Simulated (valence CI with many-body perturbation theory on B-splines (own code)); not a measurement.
Isoelectronic trend, 39 electrons, Os37+ to Og79+

Method: valence CI with perturbative core correlation (CI+MBPT): three valence electrons over a frozen Dirac-Fock core [Kr], radial functions for each j: 9 s, 9 p, 10 d, 8 f, 5 g, 3 h, 1 i, with the one-electron correlation potential Σ1, the two-electron term Σ2, the three-electron term Σ3, Breit, model QED; selected CI, second order for the rest (own B-spline code, finite nucleus). Basis and details of the method differ along the sequence, and some ions are missing.

Excitation energies in eV above the lowest level of each ion. Labels name the leading LS component, so a column can jump where levels mix; a blank means that no level of the computed list carries the label, and where several do, the lowest of them is shown. The ionisation energies from NIST are mostly theoretical or semi-empirical. By estimate, terms of the open shell hold to 2 to 4 % up to charges of about 25 and to about 1 % beyond; near the neutral end and where shells cross, configurations can be misplaced by 0.1 to 0.6 eV.

| Ion | Lowest level | IE (eV) | IE, NIST (eV) | 4d³ ⁴P_3/2 | 4d³ ²H_9/2 | 4d³ ⁴P_1/2 | 4d³ ⁴F_7/2 | 4d³ ²P_1/2 | 4d³ ²H_11/2 | 4d³ ²F_7/2 |
| --- | --- | --- | --- | --- | --- | --- | --- | --- | --- | --- |
| Os37+ | 4d³ ⁴F_3/2 | 1662.3 | 1660 ± 4 | 20.27 | 22.15 | 22.35 | 39.35 | 44.09 | 45.08 | 48.47 |
| Au40+ | 4d³ ⁴F_3/2 | 1905.2 | 1904 ± 4 | 25.10 | 27.16 | 27.37 | 49.05 | 54.16 | 55.21 | 58.76 |
| Pb43+ | 4d³ ⁴F_3/2 | 2164.6 | 2163 ± 4 | 30.80 | 33.02 | 33.23 | 60.45 | 65.93 | 67.02 | 70.76 |
| Rn47+ | 4d³ ⁴F_3/2 | 2536.1 | 2535 ± 4 | 39.87 | 42.29 | 42.53 | 78.60 | 84.57 | 85.71 | 89.70 |
| Ac50+ | 4d³ ⁴F_3/2 | 2834.2 | 2833 ± 4 | 47.92 | 50.48 | 50.74 | 94.69 | 101.0 | 102.2 | 106.4 |
| Cm57+ | 4d³ ²D_3/2 | 3595.2 | 3593 ± 6 | 71.48 | 74.32 | 74.67 | 141.7 | 148.9 | 150.2 | 154.8 |
| Es60+ | 4d³ ²D_3/2 | 3949.8 | 3947 ± 10 | 83.89 | 86.85 | 87.24 | 166.6 | 174.1 | 175.3 | 180.2 |
| No63+ | 4d³ ²D_3/2 | 4321.7 | 4320 ± 19 | 97.89 | 101.0 | 101.4 | 194.5 | 202.4 | 203.7 | 208.7 |
| Db66+ | 4d³ ²D_3/2 | 4711 | 4710 ± 40 | 113.6 | 116.7 | 117.2 | 225.9 |  |  |  |
| Hs69+ | 4d³ ²D_3/2 | 5117.9 | 5110 ± 50 | 131.1 | 134.4 | 134.9 |  |  |  |  |
| Rg72+ | 4d³ ²D_3/2 | 5542.7 |  | 150.7 | 154.0 | 154.6 |  |  |  |  |
| Mc76+ | 4d³ ²D_3/2 | 6136.9 |  | 180.1 | 183.5 | 184.2 |  |  |  |  |
| Og79+ | 4d³ ²D_3/2 | 6603.8 |  | 204.9 | 208.4 | 209.2 |  |  |  |  |

**Question.** Does the computed ground configuration or its J change in this range?

**Answer.** No, it stays 4d³ with J = 3/2; its leading component is 48 % ⁴F at the start and 44 % ²D at the end, where the leading jj configuration holds 100 %.

Shares of the ionisation energy in eV, for some of the ions:

```
  Ion    Σ1    Σ2         Σ3  Breit    QED
Os37+  2.84  1.69    0.00611  -1.11  0.103
Pb43+  2.95  1.77  -0.000420  -1.64  0.136
Ac50+  3.07  1.87   -0.00846  -2.44  0.180
Es60+  3.21  2.03    -0.0214  -3.96  0.246
Db66+  3.28  2.13    -0.0296  -5.12  0.282
Rg72+  3.36  2.25    -0.0382  -6.47  0.305
Og79+  3.44  2.39    -0.0489  -8.30  0.298
```

Cost: 13 timed runs behind this took 37 to 68 s of wall time each (median 54 s), on one thread of various AMD EPYC, Arm Neoverse and Intel Xeon processors. The hosts were shared with other jobs.
